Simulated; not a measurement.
The numbers below are computed, except where a source is named.
Species: Cn20+. Configuration: [Hg] 5f(5/2: 6, 7/2: 4) 6p(1/2: 2, 3/2: 0) (not the ground configuration). Level of theory: Dirac Kohn-Sham, relativistic LDA (MacDonald-Vosko exchange, VWN5 correlation), spin-unpolarised, spherical densities, finite nucleus; Fermi nuclear charge, rms radius 6.07 fm (estimated from 0.836 A^(1/3) + 0.57 fm) (a radial shooting solver on a logarithmic mesh with Libxc functionals).

Unscreened Slater integrals over Kohn-Sham orbitals (eV). Large and small components are both included. Empty in this configuration: 6p3/2.

integral          value
F0(6p1/2,6p1/2)  27.468
F0(6p1/2,5f7/2)  30.728
G4(6p1/2,5f7/2)  6.3319
F0(6p1/2,5f5/2)  30.877
G2(6p1/2,5f5/2)  7.6396
F0(6p1/2,6s1/2)  27.970
G1(6p1/2,6s1/2)  19.535
F0(6p1/2,6p3/2)  25.446
G2(6p1/2,6p3/2)  11.963
F0(5f7/2,5f7/2)  37.317
F2(5f7/2,5f7/2)  19.328
F4(5f7/2,5f7/2)  13.069
F6(5f7/2,5f7/2)  9.7968
F0(5f7/2,5f5/2)  37.636
F2(5f7/2,5f5/2)  19.469
F4(5f7/2,5f5/2)  13.159
G2(5f7/2,5f5/2)  19.400
G4(5f7/2,5f5/2)  13.120
G6(5f7/2,5f5/2)  9.8342
F0(5f7/2,6s1/2)  31.539
G3(5f7/2,6s1/2)  7.8313
F0(5f7/2,6p3/2)  27.764
F2(5f7/2,6p3/2)  11.508
G2(5f7/2,6p3/2)  4.5054
G4(5f7/2,6p3/2)  3.9161
F0(5f5/2,5f5/2)  37.966
F2(5f5/2,5f5/2)  19.628
F4(5f5/2,5f5/2)  13.267
F0(5f5/2,6s1/2)  31.700
G3(5f5/2,6s1/2)  7.5471
F0(5f5/2,6p3/2)  27.874
F2(5f5/2,6p3/2)  11.380
G2(5f5/2,6p3/2)  4.2945
G4(5f5/2,6p3/2)  3.7660
F0(6s1/2,6s1/2)  28.515
F0(6s1/2,6p3/2)  25.804
G1(6s1/2,6p3/2)  14.324
F0(6p3/2,6p3/2)  23.981
F2(6p3/2,6p3/2)  13.186

Timing: the calculation behind this took 0.39 s on one thread (processor not recorded).
